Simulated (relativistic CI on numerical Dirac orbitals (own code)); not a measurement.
## Forbidden lines of Md³²⁺

Method of calculation: Dirac-Coulomb-Breit CI, orbitals from a KLI potential per configuration, QED by a radiative potential, unscaled Slater integrals (own radial code, finite nucleus).

Configurations in the expansion (outside the closed core [Kr] 4d10 4f14): 5s2 5p6 5d, 5s2 5p6 5f, 5s2 5p5 5d2, 5s2 5p6 5g, 5s2 5p6 6s, 5s 5p6 5d2, 5s2 5p5 5d 5f, 5s2 5p6 6p, 5s2 5p5 5d 5g, 5s 5p6 5d 5f, 5s2 5p6 6d, 5s2 5p5 5d 6s, 5p6 5d3, 5p5 5d4, 5p5 5d3 5f. Double excitations out of closed p, d and f shells are left out; levels of such configurations are missing from the list, as are those of other unlisted configurations, and high levels can miss mixing partners. These lack a partner that the ground configuration has and come out too high: 5s2 5p5 5d 5g, 5s2 5p5 5d 6s.

```csv
λ vac (Å),Lower,Upper,Type,A (s⁻¹),E lower (Ry),E upper (Ry)
54.213,5s2 5p5 5d2 4D°_5/2 [8],5s2 5p5 5d 6s 4F°_9/2 [140],E2,1.94e+07,10.7470,27.5561
54.561,5s2 5p5 5d2 4F°_5/2 [5],5s2 5p5 5d 6s 2F°_7/2 [126],E2,2.91e+07,9.5199,26.2215
54.772,5s2 5p5 5d2 4G°_9/2 [9],5s2 5p5 5d 6s 4F°_9/2 [140],E2,3.40e+07,10.9186,27.5561
54.795,5s2 5p6 5d 2D_3/2 [1],5s2 5p6 6s 2S_1/2 [34],E2,1.18e+08,0.0000,16.6305
54.846,5s2 5p5 5d2 2G°_7/2 [6],5s2 5p5 5d 6s 2F°_7/2 [126],E2,5.19e+07,9.6066,26.2215
54.876,5s2 5p5 5d2 4F°_7/2 [10],5s2 5p5 5d 6s 4F°_9/2 [140],E2,3.39e+07,10.9501,27.5561
55.321,5s2 5p5 5d2 4P°_5/2 [12],5s2 5p5 5d 6s 4F°_9/2 [140],E2,1.10e+07,11.0836,27.5561
55.537,5s2 5p5 5d2 2H°_11/2 [13],5s2 5p5 5d 6s 4F°_9/2 [140],E2,3.36e+07,11.1477,27.5561
60.454,5s2 5p5 5d2 2H°_11/2 [13],5s2 5p5 5d 6s 2F°_7/2 [126],E2,6.17e+07,11.1477,26.2215
60.506,5s2 5p5 5d2 4G°_11/2 [22],5s2 5p5 5d 6s 4F°_9/2 [140],E2,5.17e+07,12.4952,27.5561
60.536,5s2 5p6 5d 2D_5/2 [2],5s2 5p6 6s 2S_1/2 [34],E2,1.26e+08,1.5773,16.6305
61.268,5s2 5p5 5d2 2F°_7/2 [25],5s2 5p5 5d 6s 4F°_9/2 [140],E2,7.48e+06,12.6827,27.5561
61.591,5s2 5p5 5d2 4F°_9/2 [26],5s2 5p5 5d 6s 4F°_9/2 [140],E2,9.26e+06,12.7605,27.5561
67.801,5s2 5p5 5d2 2H°_11/2 [13],5s2 5p5 5d 5f 4I_15/2 [86],M2,4.00e+03,11.1477,24.5881
75.356,5s2 5p5 5d2 4G°_11/2 [22],5s2 5p5 5d 5f 4I_15/2 [86],M2,1.60e+04,12.4952,24.5881
81.485,5s2 5p6 5d 2D_5/2 [2],5s2 5p5 5d2 4F°_9/2 [26],M2,7.17e+03,1.5773,12.7605
94.713,5s2 5p5 5d 5f 4I_15/2 [86],5s2 5p5 5d 5f 2I_13/2 [182],M1,9.98e+06,24.5881,34.2094
96.247,5s2 5p5 5d2 4G°_11/2 [22],5s2 5p5 5d2 2G°_9/2 [48],E2,1.09e+06,12.4952,21.9632
96.247,5s2 5p5 5d2 4G°_11/2 [22],5s2 5p5 5d2 2G°_9/2 [48],M1,1.02e+07,12.4952,21.9632
98.112,5s2 5p5 5d2 2H°_11/2 [13],5s2 5p5 5d2 2H°_9/2 [43],E2,1.05e+06,11.1477,20.4357
98.112,5s2 5p5 5d2 2H°_11/2 [13],5s2 5p5 5d2 2H°_9/2 [43],M1,9.93e+06,11.1477,20.4357
98.669,5s2 5p5 5d2 2G°_7/2 [14],5s2 5p5 5d2 2H°_9/2 [43],E2,5.72e+05,11.2002,20.4357
98.669,5s2 5p5 5d2 2G°_7/2 [14],5s2 5p5 5d2 2H°_9/2 [43],M1,6.85e+05,11.2002,20.4357
99.022,5s2 5p5 5d2 4F°_9/2 [26],5s2 5p5 5d2 2G°_9/2 [48],E2,1.45e+06,12.7605,21.9632
99.022,5s2 5p5 5d2 4F°_9/2 [26],5s2 5p5 5d2 2G°_9/2 [48],M1,4.92e+06,12.7605,21.9632
100.77,5s2 5p5 5d 5f 4H_13/2 [98],5s2 5p5 5d 5f 2I_13/2 [182],M1,1.78e+06,25.1667,34.2094
101.26,5s2 5p5 5d2 2F°_7/2 [16],5s2 5p5 5d2 2H°_9/2 [43],E2,6.66e+05,11.4368,20.4357
101.26,5s2 5p5 5d2 2F°_7/2 [16],5s2 5p5 5d2 2H°_9/2 [43],M1,8.89e+05,11.4368,20.4357
101.54,5s2 5p5 5d 5f 4H_13/2 [102],5s2 5p5 5d 5f 2I_13/2 [182],M1,3.17e+06,25.2348,34.2094
102.97,5s2 5p5 5d2 2G°_9/2 [19],5s2 5p5 5d2 2H°_9/2 [43],E2,1.11e+06,11.5856,20.4357
102.97,5s2 5p5 5d2 2G°_9/2 [19],5s2 5p5 5d2 2H°_9/2 [43],M1,4.47e+06,11.5856,20.4357
105.18,5s2 5p5 5d2 2F°_7/2 [28],5s2 5p5 5d2 2G°_9/2 [48],E2,7.08e+05,13.2996,21.9632
105.18,5s2 5p5 5d2 2F°_7/2 [28],5s2 5p5 5d2 2G°_9/2 [48],M1,1.01e+06,13.2996,21.9632
108.10,5s2 5p5 5d2 2F°_5/2 [20],5s2 5p5 5d2 2H°_9/2 [43],E2,4.39e+05,12.0062,20.4357
460.45,5s2 5p5 5d2 2G°_7/2 [6],5s2 5p5 5d2 2G°_9/2 [19],M1,4.51e+03,9.6066,11.5856
494.75,5s2 5p5 5d2 4G°_9/2 [9],5s2 5p5 5d2 4F°_9/2 [26],M1,1.87e+04,10.9186,12.7605
503.34,5s2 5p5 5d2 4F°_7/2 [10],5s2 5p5 5d2 4F°_9/2 [26],M1,4.07e+04,10.9501,12.7605
565.02,5s2 5p5 5d2 2H°_11/2 [13],5s2 5p5 5d2 4F°_9/2 [26],M1,3.79e+03,11.1477,12.7605
577.75,5s2 5p6 5d 2D_3/2 [1],5s2 5p6 5d 2D_5/2 [2],M1,5.55e+04,0.0000,1.5773
577.99,5s2 5p5 5d2 4G°_9/2 [9],5s2 5p5 5d2 4G°_11/2 [22],M1,6.53e+04,10.9186,12.4952
584.02,5s2 5p5 5d2 2G°_7/2 [14],5s2 5p5 5d2 4F°_9/2 [26],M1,3.98e+04,11.2002,12.7605
676.25,5s2 5p5 5d2 2H°_11/2 [13],5s2 5p5 5d2 4G°_11/2 [22],M1,2.26e+04,11.1477,12.4952
694.53,5s2 5p5 5d2 2G°_7/2 [6],5s2 5p5 5d2 4G°_9/2 [9],M1,5.67e+04,9.6066,10.9186
775.63,5s2 5p5 5d2 2G°_9/2 [19],5s2 5p5 5d2 4F°_9/2 [26],M1,1.14e+04,11.5856,12.7605
902.61,5s2 5p5 5d 5f 4I_13/2 [66],5s2 5p5 5d 5f 4I_15/2 [86],M1,2.77e+04,23.5785,24.5881
```

Terms are leading LS components. Brackets give the number of a level in order of energy, since labels repeat. The list gives strong lines, with weight on those to low levels, among the lowest 200 of 1745 levels, so that lines to higher ones, which can be the strongest, are missing. Levels whose partners in the same complex of configurations lie outside the list can be far off, and so can their lines. Rates are taken at the computed energies, electric ones in the length gauge.

At this charge energies of transitions that change n are usually good to better than 1 %, and those within a shell (Δn = 0) to a few per cent.

LS names give the leading component of a level, which can be under half, so a name can repeat, a term be missing and a line seem to break the LS rules.

Cost: the calculation behind this took 3 s of wall time on one thread of Arm Neoverse N1. The host was shared with other jobs, which can slow a run.
